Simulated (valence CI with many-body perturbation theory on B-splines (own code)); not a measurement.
# Valence orbitals of At⁶³⁺

Computed by configuration interaction combined with many-body perturbation theory (CI+MBPT): four valence electrons over a frozen Dirac-Fock core [Ar], a basis of 9 s, 9 p, 10 d, 8 f, 5 g, 3 h, 1 i functions for each j, with the one-electron correlation potential Σ1, the two-electron term Σ2, the three-electron term Σ3, Breit, model QED; selected CI, second order for the rest (own B-spline code, finite nucleus).

No measured spectrum was set against this ion. As an estimate, large intervals hold to a few tenths of a per cent, small ones and those within an open d or f shell to about a per cent. The list stops below the first excitations out of the core. Only levels of the ground parity were solved; by the run's estimate the other parity begins above the list, which can be wrong where configurations are misplaced.

These are the spectroscopic orbitals of the CI (the correlating ones are not listed), shaped by the core and the other valence electrons. h is the expectation value of the core's Dirac-Fock operator, without the valence repulsion; Σ1 is computed up to l = 3 at one energy for each symmetry, that of its lowest orbital but kept below the first core excitation, so for empty shells it is not the orbital's own correlation shift; Breit and QED include the response of the core.

| Orbital | h (hartree) | Σ1 (cm⁻¹) | Breit (cm⁻¹) | QED (cm⁻¹) | ⟨r⟩ (bohr) |
| --- | --- | --- | --- | --- | --- |
| 4s1/2 | -169.68 | -8911 | 28354 | 22424 | 0.3045 |
| 5s1/2 | -104.37 | -3429 | 13594 | 11038 | 0.4948 |
| 6s1/2 | -70.634 | -1723 | 7414 | 6172 | 0.7328 |
| 4p1/2 | -165.72 | -11576 | 45271 | 2093 | 0.2976 |
| 5p1/2 | -102.4 | -4193 | 22156 | 1059 | 0.4904 |
| 6p1/2 | -69.522 | -2070 | 12156 | 600 | 0.7308 |
| 4p3/2 | -156.1 | -10271 | 24335 | 3601 | 0.3175 |
| 5p3/2 | -97.689 | -3959 | 12154 | 1829 | 0.5151 |
| 6p3/2 | -66.871 | -1998 | 7623 | 1042 | 0.7606 |
| 3d3/2 | -278.4 | -22630 | 54998 | -3340 | 0.1391 |
| 4d3/2 | -150.89 | -11682 | 21218 | -922 | 0.2969 |
| 5d3/2 | -95.16 | -4515 | 10375 | -406 | 0.4997 |
| 3d5/2 | -272.87 | -19492 | 29824 | -409 | 0.1434 |
| 4d5/2 | -148.74 | -10774 | 11473 | 137 | 0.3022 |
| 5d5/2 | -94.081 | -4088 | 5572 | 115 | 0.5061 |
| 4f5/2 | -144.15 | -29794 | 3827 | -824 | 0.2661 |
| 5f5/2 | -91.95 | -11439 | 1669 | -386 | 0.4736 |
| 4f7/2 | -143.33 | -21820 | 650 | -331 | 0.2686 |
| 5f7/2 | -91.512 | -8436 | 412 | -135 | 0.4766 |
| 5g7/2 | -90.254 |  | 367 | -128 | 0.4237 |
| 5g9/2 | -90.037 |  | -23.0 | -1.0 | 0.4254 |

Among the shells of the start configuration 3d4, Σ1 is largest in size for 3d3/2, where it is 0.037 % of h.

Lowest root of each symmetry, sizes in configuration state functions:

| J | Parity | Roots | Reference | Variational | Second order | Change by selected CI (cm⁻¹) | Change by second order (cm⁻¹) |
| --- | --- | --- | --- | --- | --- | --- | --- |
| 0 | even | 3 | 19 | 6541 | 13786 | -14848 | -1 |
| 1 | even | 3 | 43 | 16394 | 5809 | -12409 | -3 |
| 2 | even | 4 | 61 | 23295 | 9634 | -14649 | -5 |
| 3 | even | 4 | 57 | 23615 | 14040 | -14850 | -13 |
| 4 | even | 4 | 48 | 23603 | 14016 | -13832 | -10 |
| 5 | even | 2 | 29 | 22140 | 10815 | -12223 | -9 |
| 6 | even | 2 | 15 | 18950 | 7442 | -12474 | -6 |

Cost: the run behind this took 96 s of wall time on one thread of AMD EPYC 7B13 (Zen 3). The host was shared with other jobs.
